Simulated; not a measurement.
Values are calculated unless marked as measured or tabulated.
Effect of the nuclear size on the francium ion Fr2+, [Hg] 6p5. Level of theory: Dirac Kohn-Sham, relativistic LDA (MacDonald-Vosko exchange, VWN5 correlation), spin-unpolarised, spherical densities, finite nucleus; open shells fill j = l - 1/2 first; Fermi nuclear charge, rms radius 5.6951 fm (a radial shooting solver on a logarithmic mesh with Libxc functionals). The rms radius is varied about that value; shifts are against it.

| rms radius (fm) | total energy shift (eV) | density at nucleus (e/bohr^3) | 1s1/2 shift (meV) | 2s1/2 shift (meV) | 5p1/2 shift (meV) | 6s1/2 shift (meV) | 6p1/2 shift (meV) | 6p3/2 shift (meV) | 7s1/2 (empty) shift (meV) |
|---|---|---|---|---|---|---|---|---|---|
| 5.0914 | -43.7 | 4.248e+06 | -17100 | -2730 | -0.125 | -6.39 | 0.271 | 0.657 | -1.23 |
| 5.5072 | -13.9 | 4.086e+06 | -5410 | -865 | -0.041 | -2.03 | 0.086 | 0.208 | -0.391 |
| 5.6951 | 0 | 4.019e+06 | 0.000 | 0.000 | 0.000 | 0.000 | 0.000 | 0.000 | 0.000 |
| 6.2077 | 39.0 | 3.85e+06 | 15200 | 2430 | 0.120 | 5.70 | -0.241 | -0.587 | 1.10 |
| 7.0733 | 109 | 3.607e+06 | 42400 | 6770 | 0.354 | 15.9 | -0.669 | -1.63 | 3.06 |

Slopes of the eigenvalues against <r^2> in GHz/fm^2, as finite differences over the two radii next to the reference (eigenvalue slopes, not the field-shift constants of lines): 1s1/2 608000, 2s1/2 97100, 5p1/2 4.75, 6s1/2 228, 6p1/2 -9.64, 6p3/2 -23.4, 7s1/2 (empty) 43.9.

Run times: 5 timed runs behind this needed 0.13 s of wall time each, on one thread (processor not recorded).
